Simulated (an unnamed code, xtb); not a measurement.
Molecule: GeBr3, net charge 0, doublet state. It need not be the lowest isomer of its formula. SMILES: [Br][Ge]([Br])[Br]

Atoms: Ge1, Br2, Br3, Br4. Bonds: Ge1-Br2, Ge1-Br3, Ge1-Br4.

Optimised bond lengths (Å) and angles (degrees) at several levels: GFN-FF with xtb; GFN1-xTB with xtb; GFN2-xTB with xtb; B3LYP-D3(BJ)/def2-TZVP with the unnamed code.

| coordinate | GFN-FF | GFN1-xTB | GFN2-xTB | B3LYP-D3(BJ)/def2-TZVP |
|---|---|---|---|---|
| Ge1-Br2 | 2.301 | 2.330 | 2.418 | 2.343 |
| Br2-Ge1-Br3 | 99.8 | 107.4 | 105.5 | 109.2 |
